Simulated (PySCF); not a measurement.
C2H8BN.
Geometry (PBE0-D3(BJ)/def2-SVP, Å), atoms numbered from 1 in this order:
```
atom  x, y, z in Å
B1    -0.537    1.213   -0.130
N2     0.205    0.199   -0.727
C3     1.647    0.128   -0.659
C4    -0.392   -0.884   -1.472
H5    -1.742    1.198   -0.233
H6     0.043    2.084    0.479
H7     1.977   -0.812   -0.181
H8     2.038    0.972   -0.077
H9     2.095    0.158   -1.668
H10   -1.484   -0.777   -1.483
H11   -0.029   -0.898   -2.515
H12   -0.140   -1.862   -1.024
```

Level: PBE0/pcSseg-1 and wB97X-D/def2-SVPD in PySCF, non-relativistic, on one gas-phase PBE0-D3(BJ)/def2-SVP geometry that isn't relaxed in the solvent. The solvent is an IEF-PCM continuum (van der Waals radii × 1.2). The model holds no explicit solvent molecules, cavitation or dispersion.

Gas phase at PBE0/pcSseg-1: HOMO -7.43 eV, LUMO 0.28 eV, dipole 2.12 D.

Question: What does the continuum do to the energy, the frontier levels and the dipole at PBE0/pcSseg-1 in cyclohexane and dichloromethane?

Answer: 
| solvent | ε | E(solvent) − E(gas) (kcal/mol) | polarisation term (kcal/mol) | distortion of the solute (kcal/mol) | HOMO (eV) | LUMO (eV) | dipole (D) |
| --- | --- | --- | --- | --- | --- | --- | --- |
| cyclohexane | 2.017 | -0.71 | -0.77 | 0.06 | -7.38 | 0.25 | 2.37 |
| dichloromethane | 8.93 | -1.53 | -1.80 | 0.27 | -7.35 | 0.18 | 2.67 |

The polarisation term is half the interaction of the solute with the surface charges that it induces; the rest is the cost of distorting the solute's density. The sum is the electrostatic part of solvation alone. From cyclohexane to dichloromethane the lowering changes by a factor 2.15, Onsager's factor (ε − 1)/(2ε + 1) by 2.08 and ε itself by 4.4.

Question: Which radius a makes the point-dipole formula ΔE = −[(ε − 1)/(2ε + 1)]·μ²/a³ give the value in dichloromethane, with the gas-phase dipole?

Answer: μ = 0.835 au and |ΔE| = 0.00243 Eh give a = 2.61 Å; the farthest nucleus lies 2.41 Å from the centroid of the nuclei. The formula assumes a rigid point dipole at the centre of a sphere.

Question: Give the dipole vector in the frame of the coordinates (D, pointing from negative to positive charge), gas and dichloromethane.

Answer: Gas (1.13, -1.55, -0.91), solvent (1.42, -1.94, -1.14). Its length changes by +26 % and its direction by less than 1°.

Question: Which Mulliken charges (PBE0/pcSseg-1) respond most in cyclohexane (means over atoms taken as equivalent)?

Answer: 
```json
{"atoms": "H5/H6", "environment": "B–H hydrogen", "gas (e)": "-0.035", "solvent (e)": "-0.041", "change": "-0.006"}
{"atoms": "B1", "environment": "three-coordinate boron", "gas (e)": "+0.137", "solvent (e)": "+0.133", "change": "-0.004"}
{"atoms": "H7 (×6)", "environment": "methyl hydrogen", "gas (e)": "+0.118", "solvent (e)": "+0.122", "change": "+0.004"}
{"atoms": "C3/C4", "environment": "N-methyl carbon", "gas (e)": "-0.079", "solvent (e)": "-0.082", "change": "-0.003"}
{"atoms": "N2", "environment": "boron-bound nitrogen", "gas (e)": "-0.619", "solvent (e)": "-0.618", "change": "+0.001"}
```

Question: Which Mayer bond orders change most in cyclohexane?

Answer: 
```csv
bond,length (Å),gas,solvent,change
B1–N2,1.391,1.366,1.381,+0.015
N2–C3,1.445,0.947,0.944,-0.003
N2–C4,1.444,0.947,0.944,-0.003
B1–H5,1.210,0.986,0.985,-0.001
B1–H6,1.210,0.986,0.985,-0.001
C3–H8,1.097,0.966,0.965,-0.001
C4–H10,1.097,0.966,0.965,-0.001
C3–H7,1.105,0.959,0.959,0.000
```

Gas phase at wB97X-D/def2-SVPD: HOMO -9.30 eV, LUMO 2.10 eV, dipole 1.93 D.

Question: What does the continuum do to the energy, the frontier levels and the dipole at wB97X-D/def2-SVPD in cyclohexane?

Answer: 
```json
{"solvent": "cyclohexane", "ε": "2.017", "E(solvent) − E(gas) (kcal/mol)": "-0.64", "polarisation term (kcal/mol)": "-0.69", "distortion of the solute (kcal/mol)": "0.05", "HOMO (eV)": "-9.24", "LUMO (eV)": "2.07", "dipole (D)": "2.17"}
```

Question: How does the static polarisability (wB97X-D/def2-SVPD, frozen core, with the continuum's full static response) change?

Answer: 
| medium | isotropic (au) | principal values (au) | ⟨r²⟩ of the electrons (bohr²) |
| --- | --- | --- | --- |
| gas | 50.8 | 40.7, 52.0, 59.6 | 314.7 |
| cyclohexane | 56.5 | 45.1, 57.5, 66.9 | 314.7 |

The isotropic value in cyclohexane is 1.11 times the gas-phase one; no cavity-field correction is applied. ⟨r²⟩ is taken about the centre of nuclear charge.

On one thread, Intel Xeon at 2.70 GHz (x86_64), no GPU (shared host), this took 9.1 s and 0.56 GiB of memory at its peak. This is the whole shielding run at PBE0/pcSseg-1 in dichloromethane, SCF included.

Note: wB97X-D ran without an empirical dispersion term, which enters the total energy and its gradient alone.
